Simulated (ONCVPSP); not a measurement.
# Plane-wave convergence, ONCV potential for gold (Au)

Au (Z = 79), optimised norm-conserving Vanderbilt (ONCV), made with ONCVPSP 4.0.1 (PBE, scalar-relativistic). Core [Kr] 4d10, reference 4f14 5s2 5p6 5d9 (charge +2). Waves: 5s: rc 1.55 bohr, ncon 4, nbas 7, qcut 9.4 1/bohr, 3 projectors, debl 2.6 Ha; 5p: rc 1.10 bohr, ncon 4, nbas 7, qcut 5.9 1/bohr, 2 projectors, debl 0.7 Ha; 5d: rc 1.90 bohr, ncon 5, nbas 9, qcut 9.4 1/bohr, 1 projector; 4f: rc 0.75 bohr, ncon 4, nbas 8, qcut 22.9 1/bohr, local. Local part: the f channel. Core correction: Teter function fitted to the true core (icmod 2), fcfact 0.25.

In the s channel the program set the typed energies aside and used -4.778, 0.050, 2.650 Ha. In the p channel the program set the typed energies aside and used -2.988, 0.250 Ha.

Question: For each optimised wave give the share of its norm inside rc, the residual kinetic energy above qcut (Ha) and the cutoffs (Ha) for errors of 10, 1, 0.1 and 0.01 mHa per electron.

Answer:

| wave | norm inside rc | residual KE | 10 mHa | 1 mHa | 0.1 mHa | 0.01 mHa |
| --- | --- | --- | --- | --- | --- | --- |
| 5s | 0.967 | 3.0e-07 | 22.2 | 28.4 | 33.5 | 37.4 |
| s projector 2 | 0.054 | 2.9e-07 | 18.5 | 26.8 | 33.1 | 37.8 |
| s projector 3 | 0.060 | 1.3e-06 | 22.0 | 29.9 | 36.0 | 40.7 |
| 5p | 0.573 | 5.4e-02 | 64.8 | 114.6 | 132.7 | 185.3 |
| p projector 2 | 0.028 | 6.0e-03 | 10.2 | 45.3 | 111.8 | 172.2 |
| 5d | 0.788 | 3.0e-08 | 16.3 | 21.0 | 24.8 | 27.7 |
| 4f | 0.871 | 3.5e-05 | 209.5 | 233.1 | 251.7 | 464.3 |

The occupied waves need 233 Ha and 252 Ha for 1 and 0.1 mHa. Note: ghosts flagged at negative energy: s at -1378.6 eV, p at -580.8 eV, d at -326.3 eV; GHOST(+) flagged for s at 547.2 eV. A true bound ghost makes a file unfit for plane-wave use.

The ONCVPSP run behind this took 4.5 s of wall time on one thread (processor not recorded).
